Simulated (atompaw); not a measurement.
# Logarithmic derivatives: Mo, PAW (atompaw)

molybdenum (Mo), PAW, made with atompaw 4.2.0.5 (PBE, scalar-relativistic). Core [Ar] 3d10, reference 4s2 4p6 4d4 5s0 5p0 (charge +2). Waves: 4s (bound): rc 2.56 bohr; 5s (bound, empty): rc 3.18 bohr; 4p (bound): rc 2.00 bohr; 5p (bound, empty): rc 2.68 bohr; 4d (bound): rc 3.18 bohr; 4d channel at -0.9 Ry: rc 3.18 bohr. Local part: bessel scheme, radius 2.44 bohr. Core correction: smooth core density matched at 2.12 bohr. Augmentation charge: besselshape compensation charge, radius 2.68 bohr; PAW radius 3.18 bohr; waves and projectors: custom rrkj gramschmidtortho.

The phase is arctan(r·u′/u) with u = r·R(r), unwrapped; energies in Ry, scanned from -8 to 5 Ry. A pole is an energy at which the radial function vanishes at the test radius. The pseudo phase is shifted by a multiple of π to meet the all-electron one at the reference energy, and phase errors are pseudo minus all-electron; the curves can meet again beyond the range given. Levels narrower than the energy grid can be missing from the lists of poles.

| channel | radius (bohr) | reference energy (Ry) | poles, all-electron | poles, pseudo | unbroken range about the reference energy with phases within 0.05 rad | phase error 1 Ry above the reference energy (rad) |
| --- | --- | --- | --- | --- | --- | --- |
| s | 3.19 | -1.30 | -6.08, -0.21 | -6.08, -0.17 | below 1.4 | +0.006 |
| p | 3.19 | -0.93 | -4.16, 0.69 | -4.16, 0.69 | below 3.1 | -0.000 |
| d | 3.19 | -1.53 | -1.38, 2.42 | -1.38, 2.37 | below 4.2 | -0.000 |

Phases in the d channel:

| E (Ry) | all-electron | pseudo |
| --- | --- | --- |
| -8.00 | 1.452 | 1.452 |
| -7.76 | 1.450 | 1.450 |
| -7.52 | 1.448 | 1.448 |
| -7.28 | 1.446 | 1.445 |
| -7.04 | 1.443 | 1.443 |
| -6.80 | 1.441 | 1.440 |
| -6.56 | 1.438 | 1.437 |
| -6.32 | 1.435 | 1.434 |
| -6.08 | 1.432 | 1.431 |
| -5.84 | 1.428 | 1.427 |
| -5.60 | 1.424 | 1.424 |
| -5.36 | 1.420 | 1.420 |
| -5.12 | 1.416 | 1.415 |
| -4.88 | 1.411 | 1.410 |
| -4.64 | 1.406 | 1.405 |
| -4.40 | 1.400 | 1.399 |
| -4.16 | 1.393 | 1.392 |
| -3.92 | 1.385 | 1.385 |
| -3.68 | 1.377 | 1.376 |
| -3.44 | 1.367 | 1.366 |
| -3.20 | 1.354 | 1.354 |
| -2.96 | 1.339 | 1.339 |
| -2.72 | 1.320 | 1.319 |
| -2.48 | 1.293 | 1.292 |
| -2.24 | 1.251 | 1.250 |
| -2.00 | 1.168 | 1.167 |
| -1.76 | 0.864 | 0.864 |
| -1.52 | -1.250 | -1.250 |
| -1.28 | -1.657 | -1.657 |
| -1.04 | -1.769 | -1.769 |
| -0.80 | -1.847 | -1.847 |
| -0.56 | -1.930 | -1.930 |
| -0.32 | -2.045 | -2.046 |
| -0.08 | -2.239 | -2.244 |
| 0.16 | -2.634 | -2.654 |
| 0.40 | -3.363 | -3.407 |
| 0.64 | -3.986 | -4.020 |
| 0.88 | -4.288 | -4.310 |
| 1.12 | -4.441 | -4.457 |
| 1.36 | -4.532 | -4.544 |
| 1.60 | -4.593 | -4.603 |
| 1.84 | -4.637 | -4.646 |
| 2.08 | -4.672 | -4.679 |
| 2.32 | -4.701 | -4.707 |
| 2.56 | -4.727 | -4.732 |
| 2.80 | -4.751 | -4.754 |
| 3.04 | -4.775 | -4.776 |
| 3.28 | -4.799 | -4.798 |
| 3.52 | -4.827 | -4.820 |
| 3.76 | -4.859 | -4.845 |
| 4.00 | -4.899 | -4.873 |
| 4.24 | -4.953 | -4.906 |
| 4.48 | -5.037 | -4.948 |
| 4.72 | -5.183 | -5.003 |
| 4.96 | -5.501 | -5.082 |

The atompaw run behind this took 2.6 s of wall time on one thread (processor not recorded). Command: `atompaw < Mo.input > Mo.log`.
